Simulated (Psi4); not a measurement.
Psi4 was given this input:
```
memory 2 GB

molecule {
0 1
  S     0.00863827   -0.00734061    1.19288588
  C     0.00298819    1.22583323   -0.00509457
  C    -0.00317090   -1.22567797   -0.02013572
  C    -0.00738740    0.71507349   -1.26119565
  C    -0.01094132   -0.69949816   -1.26987470
  H     0.00773103    2.25348024    0.29900803
  H    -0.00360091   -2.25698993    0.27133421
  H    -0.01235842    1.31824779   -2.15134971
  H    -0.01891549   -1.29167192   -2.16736278
}

set basis 6-31g*

energy('omp2')
print_variables()
```

Problem. What MP2 correlation energy does the OMP2/6-31G* run in Psi4 give on the Hartree–Fock orbitals, before the orbitals are optimised?

Solution. -0.6650 Eh

Problem. Give the number of basis functions at the level OMP2/6-31G*.

Solution. 87

Problem. What is the computed total energy (OMP2/6-31G*)?

Solution. -551.964560 Ha
